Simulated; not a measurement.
**Nudged elastic band run: BCl$_{2}$H$_{4}$NO**

Input file:

```yaml
crystal:
  periodic: [false, false, false]
  atoms:
    - { symbol: B, position_ang: [-0.187409, -0.280431, -0.141678] }
    - { symbol: O, position_ang: [-0.546478, 0.196353, 1.113635] }
    - { symbol: H, position_ang: [-1.378443, -0.188075, 1.440538] }
    - { symbol: "N", position_ang: [0.977157, 0.187551, -0.756744] }
    - { symbol: H, position_ang: [1.569597, 0.889469, -0.303547] }
    - { symbol: H, position_ang: [1.281366, -0.124047, -1.676529] }
    - { symbol: Cl, position_ang: [-1.248432, -1.485797, -0.942199] }
    - { symbol: Cl, position_ang: [1.566655, 2.260726, 1.905003] }
    - { symbol: H, position_ang: [0.540288, 1.428953, 1.791021] }
basis:
  gaussian: { orbitals: def2-SVP }
hamiltonian:
  xc: pbe
  dispersion: d4
neb:
  order_check: false
  images: 5
  f_tol: 0.05
  max_iterations: 60
  final_atoms:
    - { symbol: B, position_ang: [0.15154733, 0.76219308, -0.45589213] }
    - { symbol: O, position_ang: [-0.10494554, -0.2878719, 2.2299686] }
    - { symbol: H, position_ang: [-0.9546736, -0.43565792, 1.77276129] }
    - { symbol: "N", position_ang: [1.28575219, 0.09261371, -0.90659356] }
    - { symbol: H, position_ang: [1.23818341, -0.83982133, -1.31617548] }
    - { symbol: H, position_ang: [2.22759107, 0.43680437, -0.72236074] }
    - { symbol: Cl, position_ang: [-1.47737701, 0.09640593, -0.75914941] }
    - { symbol: Cl, position_ang: [0.28960696, 2.37354526, 0.30169065] }
    - { symbol: H, position_ang: [-0.08138382, 0.68649079, 2.28525079] }
  initial_path:
    images:
      - { positions_ang: [[-0.187409, -0.280431, -0.141678], [-0.546478, 0.196353, 1.113635], [-1.378443, -0.188075, 1.440538], [0.977157, 0.187551, -0.756744], [1.569597, 0.889469, -0.303547], [1.281366, -0.124047, -1.676529], [-1.248432, -1.485797, -0.942199], [1.566655, 2.260726, 1.905003], [0.540288, 1.428953, 1.791021]] }
      - { positions_ang: [[-0.11873382, -0.19323567, -0.09312558], [-0.36571871, 0.13764432, 1.33022252], [-1.22030935, -0.22389457, 1.65900927], [1.10791176, 0.13378621, -0.75608298], [1.67343112, 0.30152637, -0.52903411], [1.4480971, 0.23654125, -1.46715048], [-1.35838002, -1.02861829, -0.94310542], [1.04843945, 2.18900284, 1.48312663], [0.35956348, 1.33194954, 1.74564014]] }
      - { positions_ang: [[-0.05005865, -0.10604035, -0.04457316], [-0.18495941, 0.07893564, 1.54681004], [-1.0621757, -0.25971413, 1.87748054], [1.23866652, 0.08002143, -0.75542195], [1.77726524, -0.28641627, -0.75452121], [1.61482819, 0.5971295, -1.25777196], [-1.46832805, -0.57143958, -0.94401184], [0.5302239, 2.11727967, 1.06125026], [0.17883895, 1.23494608, 1.70025928]] }
      - { positions_ang: [[0.01861653, -0.01884502, 0.00397926], [-0.00420012, 0.02022696, 1.76339756], [-0.90404205, -0.2955337, 2.0959518], [1.36942128, 0.02625664, -0.75476093], [1.88109937, -0.8743589, -0.98000832], [1.78155929, 0.95771776, -1.04839345], [-1.57827607, -0.11426086, -0.94491825], [0.01200835, 2.04555651, 0.63937389], [-0.00188557, 1.13794262, 1.65487843]] }
      - { positions_ang: [[0.0629268, 0.24150101, -0.14931121], [-0.03778192, -0.08247266, 1.91892124], [-0.92091923, -0.34224177, 1.98822163], [1.34153158, 0.04837566, -0.80537181], [1.66679405, -0.86284638, -1.09206404], [1.93023655, 0.78407996, -0.93971588], [-1.54464305, -0.0440386, -0.88299531], [0.10454122, 2.15488609, 0.52681281], [-0.02838499, 0.98745868, 1.86500255]] }
      - { positions_ang: [[0.10723706, 0.50184705, -0.30260167], [-0.07136373, -0.18517228, 2.07444492], [-0.93779642, -0.38894984, 1.88049146], [1.31364189, 0.07049469, -0.85598268], [1.45248873, -0.85133385, -1.20411976], [2.07891381, 0.61044217, -0.83103831], [-1.51101003, 0.02618367, -0.82107236], [0.19707409, 2.26421568, 0.41425173], [-0.0548844, 0.83697474, 2.07512667]] }
      - { positions_ang: [[0.15154733, 0.76219308, -0.45589213], [-0.10494554, -0.2878719, 2.2299686], [-0.9546736, -0.43565792, 1.77276129], [1.28575219, 0.09261371, -0.90659356], [1.23818341, -0.83982133, -1.31617548], [2.22759107, 0.43680437, -0.72236074], [-1.47737701, 0.09640593, -0.75914941], [0.28960696, 2.37354526, 0.30169065], [-0.08138382, 0.68649079, 2.28525079]] }
```

Run as:

```bash
$ dft run input.yaml --threads 2 --pin off --max-ram 3072MiB --backend cpu --events-out ev --progress --plain --runs-dir out
```

Output, in part (warnings, iteration lines, the closing report on the highest movable image, with atoms numbered from 0):

```
NEB end point (image 0): max|allowed force component| = 2.964e-2 eV/Å (the criterion of neb.relax_end_points is 1.000e-2)
NEB end point (image 6): max|allowed force component| = 2.196e-2 eV/Å (the criterion of neb.relax_end_points is 1.000e-2)
NEB iter   1: max|band force component| = 6.677e1 eV/Å  barrier→ = 14.0063 eV  barrier← = 13.4683 eV  Δτ_max = 0.2000 Å  (195 SCF iters)
NEB iter   2: max|band force component| = 1.953e1 eV/Å  barrier→ = 4.7417 eV  barrier← = 4.2038 eV  Δτ_max = 0.1957 Å  (164 SCF iters)
NEB iter   3: max|band force component| = 1.055e1 eV/Å  barrier→ = 2.2350 eV  barrier← = 1.6971 eV  Δτ_max = 0.1997 Å  (159 SCF iters)
NEB iter   4: max|band force component| = 3.876e0 eV/Å  barrier→ = 1.6753 eV  barrier← = 1.1374 eV  Δτ_max = 0.1963 Å  (157 SCF iters)
NEB iter   5: max|band force component| = 1.597e0 eV/Å  barrier→ = 1.2565 eV  barrier← = 0.7186 eV  Δτ_max = 0.1978 Å  (157 SCF iters)
NEB iter   6: max|band force component| = 1.763e0 eV/Å  barrier→ = 1.1595 eV  barrier← = 0.6216 eV  Δτ_max = 0.0996 Å  (155 SCF iters)
NEB iter   7: max|band force component| = 2.342e0 eV/Å  barrier→ = 1.0526 eV  barrier← = 0.5147 eV  Δτ_max = 0.0505 Å  (144 SCF iters)
NEB iter   8: max|band force component| = 1.027e0 eV/Å  barrier→ = 1.0169 eV  barrier← = 0.4790 eV  Δτ_max = 0.1008 Å  (143 SCF iters)
NEB iter   9: max|band force component| = 7.958e-1 eV/Å  barrier→ = 0.9778 eV  barrier← = 0.4398 eV  Δτ_max = 0.0997 Å  (143 SCF iters)
NEB iter  10: max|band force component| = 4.030e-1 eV/Å  barrier→ = 0.9650 eV  barrier← = 0.4271 eV  CI = image 4  Δτ_max = 0.0994 Å  (139 SCF iters)
NEB iter  11: max|band force component| = 2.286e-1 eV/Å  barrier→ = 0.9645 eV  barrier← = 0.4266 eV  CI = image 4  Δτ_max = 0.0678 Å  (143 SCF iters)
NEB iter  12: max|band force component| = 3.654e-1 eV/Å  barrier→ = 0.9644 eV  barrier← = 0.4265 eV  CI = image 4  Δτ_max = 0.0340 Å  (141 SCF iters)
NEB iter  13: max|band force component| = 1.188e-1 eV/Å  barrier→ = 0.9588 eV  barrier← = 0.4209 eV  CI = image 4  Δτ_max = 0.0678 Å  (143 SCF iters)
NEB iter  14: max|band force component| = 9.826e-2 eV/Å  barrier→ = 0.9582 eV  barrier← = 0.4202 eV  CI = image 4  Δτ_max = 0.0158 Å  (140 SCF iters)
NEB iter  15: max|band force component| = 8.256e-2 eV/Å  barrier→ = 0.9567 eV  barrier← = 0.4188 eV  CI = image 4  Δτ_max = 0.0560 Å  (138 SCF iters)
NEB iter  16: max|band force component| = 6.983e-2 eV/Å  barrier→ = 0.9553 eV  barrier← = 0.4174 eV  CI = image 4  Δτ_max = 0.0265 Å  (135 SCF iters)
NEB iter  17: max|band force component| = 8.664e-2 eV/Å  barrier→ = 0.9544 eV  barrier← = 0.4165 eV  CI = image 4  Δτ_max = 0.0133 Å  (136 SCF iters)
NEB iter  18: max|band force component| = 8.302e-2 eV/Å  barrier→ = 0.9540 eV  barrier← = 0.4160 eV  CI = image 4  Δτ_max = 0.0133 Å  (130 SCF iters)
NEB iter  19: max|band force component| = 7.030e-2 eV/Å  barrier→ = 0.9532 eV  barrier← = 0.4152 eV  CI = image 4  Δτ_max = 0.0132 Å  (127 SCF iters)
NEB iter  20: max|band force component| = 4.839e-2 eV/Å  barrier→ = 0.9527 eV  barrier← = 0.4148 eV  CI = image 4  Δτ_max = 0.0265 Å  (244 SCF iters)
NEB iter  21: max|band force component| = 5.865e-2 eV/Å  barrier→ = 0.9523 eV  barrier← = 0.4143 eV  CI = image 4  Δτ_max = 0.0224 Å  (27 SCF iters)
NEB iter  22: max|band force component| = 3.086e-2 eV/Å  barrier→ = 0.9522 eV  barrier← = 0.4143 eV  CI = image 4  Δτ_max = 0.0000 Å  (279 SCF iters)
Total energy: -29300.90280587 eV, -1076.7883172504 hartree
Atom 0 at     0.082553     0.548614    -0.032074 Å, force     0.010822     0.013701     0.011677 eV/Å
Atom 1 at     0.067705    -0.191339     1.479658 Å, force    -0.010100     0.008994     0.014283 eV/Å
Atom 2 at    -0.878888    -0.485931     1.497081 Å, force     0.001897    -0.000589     0.005562 eV/Å
Atom 3 at     1.181929    -0.023959    -0.774110 Å, force    -0.006311    -0.002750    -0.000870 eV/Å
Atom 4 at     1.813804    -0.654028    -0.279751 Å, force    -0.002818    -0.001582    -0.002989 eV/Å
Atom 5 at     1.694275     0.595831    -1.401913 Å, force    -0.001224     0.000389    -0.000532 eV/Å
Atom 6 at    -1.678114     0.128222    -0.569343 Å, force     0.013992    -0.001445     0.002462 eV/Å
Atom 7 at     0.182657     2.359374     0.449218 Å, force    -0.004869     0.003535    -0.005863 eV/Å
Atom 8 at     0.108380     0.607918     2.060732 Å, force    -0.001390    -0.020253    -0.023729 eV/Å
Dipole moment:     0.322342    -0.311466     0.670709 e Å
```

The run converged. The band force fell under the threshold earlier too, but the program's further tests of the path sent the band on. A vibrational analysis at the climbing image gives one clearly imaginary mode, 302i cm⁻¹: a first-order saddle point. The orbitals stay closed-shell, which can raise the energy where a bond breaks towards radicals; this wasn't checked here.

Final band (atoms are numbered from 1 in the order of the input):

```
image  path coordinate (Å)  energy (eV)  B1–O2 (Å)  Cl8–H9 (Å)  B1–Cl8 (Å)
    0                 0.00         0.00       1.39        1.33        3.70
    1                 1.18         0.04       1.39        1.32        3.62
    2                 2.36         0.10       1.39        1.32        3.45
    3                 3.54         0.60       1.42        1.37        2.65
    4                 4.72         0.95       1.68        2.38        1.88
    5                 5.71         0.75       1.90        2.49        1.84
    6                 6.71         0.54       2.90        2.63        1.79
```

Time of the run: 3.1 min on 2 threads of Arm Neoverse V1 (shared host), peak memory 0.14 GiB.
